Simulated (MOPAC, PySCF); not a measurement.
C5H8, SMILES `C(=C\C=C)/C` (C–C–C–C torsion 180°), neutral singlet in the gas phase. 

Z-matrix (Å, degrees):
```
C
C 1 1.3360
H 2 1.0876 1 118.40
H 1 1.0877 2 119.18 3 180.00
C 1 1.4503 4 116.57 2 180.00
C 5 1.3346 1 124.55 4 0.00
H 6 1.0815 5 121.73 1 180.00
H 6 1.0840 7 116.95 5 180.00
H 5 1.0868 6 119.24 7 0.00
C 2 1.4929 3 116.43 1 180.00
H 10 1.0908 2 111.52 3 -180.00
H 10 1.0944 11 108.20 2 122.50
H 10 1.0944 11 108.20 12 114.99
```
Charge 0, spin multiplicity 1.

All levels are single points at this geometry (B3LYP-D3(BJ)/def2-TZVP); Pople sets use spherical d functions. Orbital energies aren't observables, and empty levels follow the basis.

```tsv
level	HOMO (eV)	LUMO (eV)	gap (eV)	dipole (D)	vertical IE, Delta-SCF (eV)
B3LYP-D3(BJ)/def2-TZVP in PySCF	-6.26	-0.81	5.45	0.67	8.41
PBE-D3(BJ)/def2-TZVP in PySCF	-5.50	-1.55	3.95	0.72	8.38
B3LYP/3-21G in PySCF	-5.99	-0.34	5.65	0.58	–
B3LYP/6-311+G** in PySCF	-6.28	-0.86	5.42	0.71	–
B3LYP/6-31G* in PySCF	-5.93	-0.37	5.57	0.58	8.19
BP86/6-31G* in PySCF	-5.25	-1.24	4.01	0.64	–
M06-2X/6-31G* in PySCF	-7.33	0.64	7.97	0.54	–
SVWN5/6-31G* in PySCF	-5.29	-1.32	3.97	0.69	8.36
HF/3-21G in PySCF	-8.39	3.60	11.99	0.53	–
HF/6-31G* in PySCF	-8.32	3.67	11.99	0.51	–
HF/STO-3G in PySCF	-6.86	6.71	13.57	0.39	–
PM3 in MOPAC	-9.19	0.23	9.41	0.33	–
PM7 in MOPAC	-9.24	0.22	9.46	0.79	–
```
